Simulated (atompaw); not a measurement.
**Pseudopotential generation for germanium: PAW (atompaw), PBE, non-relativistic.**

The input file (atompaw 4.2.0.5):

```
Ge 32
GGA-PBE loggrid 1500 logderivrange -6 5 276
4 4 3 0 0 0
4 1 0
0 0 0
c
c
c
v
c
c
v
v
2
1.50 1.35 1.25 0.80
y
-1.35
n
y
-0.05
n
y
-1.9
n
custom polynom vanderbiltortho gaussian
3 0 troulliermartins
1.50
1.50
1.50
1.50
1.50
1.05
PWSCFOUT
UPFDX 0.0125d0 UPFXMIN -7.d0 UPFZMESH 32.d0
END
```

Command:

```bash
atompaw < Ge.input > Ge.log
```

The program printed (summary file):

```
Completed calculations for Ge (AE)

 Exchange-correlation type: GGA, Perdew-Burke-Ernzerhof

 Radial integration grid is logarithmic
 r0 =   2.6318935E-04 h =   8.4220592E-03   n =      1500 rmax =   8.0000000E+01

 Non-relativistic calculation

 AEatom converged in  30 iterations
   nz     =  32.00
   delta  =       4.314185172441E-17

 All Electron Orbital energies:
  n  l      occupancy      energy
  1  0      2.0000000E+00 -7.9549657E+02
  2  0      2.0000000E+00 -9.9738567E+01
  3  0      2.0000000E+00 -1.3439073E+01
  4  0      2.0000000E+00 -2.1155948E+00
  2  1      6.0000000E+00 -8.8956121E+01
  3  1      6.0000000E+00 -9.8685919E+00
  4  1      0.0000000E+00 -1.4549551E+00
  3  2      1.0000000E+01 -3.6737411E+00

 Total energy
   Total                    :    -4151.58068621410712

 ---
 Completed calculations for Ge (SC)

 Exchange-correlation type: GGA, Perdew-Burke-Ernzerhof

 Radial integration grid is logarithmic
 r0 =   2.6318935E-04 h =   8.4220592E-03   n =      1500 rmax =   8.0000000E+01

 Non-relativistic calculation

 SCatom converged in   1 iterations
   nz     =  32.00
   delta  =       5.330689042183E-17

 Valence Electron Orbital energies:
  n  l      occupancy      energy
   4  0      2.0000000E+00 -2.1155948E+00
   4  1      0.0000000E+00 -1.4549551E+00
   3  2      1.0000000E+01 -3.6737411E+00

 Total energy
   Total                    :    -4151.58068620909580
   Valence                  :     -312.41810121753844

 PAW parameters:
       lmax =            2
         rc =    1.5017674921216764
        irc =         1028
   rc_shape =    1.3573841032319487
    rc_vloc =    1.2582798537634241
    rc_core =   0.80513828427142320
   Vloc: Norm-conserving Troullier-Martins with l= 3;e=   0.0000E+00
   Projector type: polynomial pseudization + Vanderbilt ortho.
   Gaussian compensation charge shape with gausstol =   1.0000E-04

 Number of basis functions     6
 No.   n  nodes  l      Energy         Cp coeff         Occ
  1    4    3    0   -0.2115595E+01  0.3333681E+03  0.2000000E+01
  2  999    4    0   -0.1350000E+01  0.1499979E+03  0.0000000E+00
  3    4    2    1   -0.1454955E+01  0.3905450E+03  0.0000000E+00
  4  999    3    1   -0.5000000E-01  0.9193344E+02  0.0000000E+00
  5    3    0    2   -0.3673741E+01 -0.1193408E+01  0.1000000E+02
  6  999    1    2   -0.1900000E+01 -0.3487485E+00  0.0000000E+00

 Eigenvalues of overlap operator (in the basis of projectors):
    1        3.80245986E+00
    2        5.13863648E+00
    3        5.62794371E+00
    4        2.29744563E+01
    5        9.66960502E+03
    6        2.85118581E+04

 Orbital leakage outside PAW augmentation regions
   orb  is_core?  %out_of_sphere
   1 0    T           0.00
   2 0    T           0.00
   3 0    T           0.36
   4 0    F          74.67
   2 1    T           0.00
   3 1    T           0.77
   4 1    F          85.63
   3 2    F           4.43

 Summary of PAW energies
   Total valence energy     :   -312.41716693225004
   Smooth energy            :     75.58517364642476
   One center               :   -388.00234057867482
   Smooth kinetic           :     28.28088370542884
   Vloc energy              :     -2.39242973486814
   Smooth exch-corr         :    -23.12385699461418
   One-center xc            :   -133.15590976665658
```

Note: ghost states, extra bound levels that the all-electron valence spectrum of the same l lacks: s at -198.1 eV, p at -128.6 eV. A true bound ghost makes a file unfit for plane-wave use.

The run took about 0.57 s on one core of a shared server CPU.
